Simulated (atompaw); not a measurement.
**Cutoff test, boron (B), PAW (atompaw)**

boron (B), PAW, made with atompaw 4.2.0.5 (PBE, scalar-relativistic). Core [He], reference 2s1 2p2. Waves: 2s (bound): rc 1.35 bohr; 2s channel at 4.6 Ry: rc 3.00 bohr; 2p (bound): rc 3.00 bohr; 2p channel at 0.2 Ry: rc 3.00 bohr. Local part: troulliermartins scheme with l = 2 at 0.5 Ry, radius 2.85 bohr. Core correction: smooth core density matched at 1.85 bohr. Augmentation charge: sinc compensation charge, radius 2.65 bohr; PAW radius 3.00 bohr; waves and projectors: custom rrkj gramschmidtortho.

The pseudo-atom Hamiltonian at the reference potential is diagonalised in spherical Bessel functions j_l(qr) that vanish at 20 bohr, with q² up to the cutoff. All-electron valence levels (Ry): 2s -0.7292, 2p -0.2983.

Question: How do the lowest levels (Ry) of each channel move with the cutoff, and are there ghosts?

Answer:

| cutoff (Ry) | s #1 | s #2 | p #1 | p #2 | d #1 | f #1 | f #2 | Σ f·Δε (mRy) |
| --- | --- | --- | --- | --- | --- | --- | --- | --- |
| 8 | -0.7203 | -0.0194 | -0.2980 | 0.0253 | 0.0638 | 0.1120 | 0.2408 | 9.4 |
| 10 | -0.7230 | -0.0195 | -0.2982 | 0.0251 | 0.0638 | 0.1120 | 0.2408 | 6.4 |
| 12 | -0.7255 | -0.0197 | -0.2982 | 0.0250 | 0.0638 | 0.1120 | 0.2408 | 3.8 |
| 18 | -0.7287 | -0.0198 | -0.2983 | 0.0250 | 0.0638 | 0.1120 | 0.2408 | 0.5 |
| 21 | -0.7290 | -0.0199 | -0.2983 | 0.0250 | 0.0638 | 0.1120 | 0.2408 | 0.2 |
| 25 | -0.7291 | -0.0199 | -0.2983 | 0.0250 | 0.0638 | 0.1120 | 0.2408 | 0.1 |
| 400 | -0.7292 | -0.0199 | -0.2983 | 0.0250 | 0.0638 | 0.1120 | 0.2408 | 0.0 |

Result: no extra level below or beside the all-electron valence levels (s, p, d, f tested); 10 mRy is reached at 8 Ry and 1 mRy at 18 Ry.

The atompaw run behind this took 1.6 s of wall time on one thread (processor not recorded).
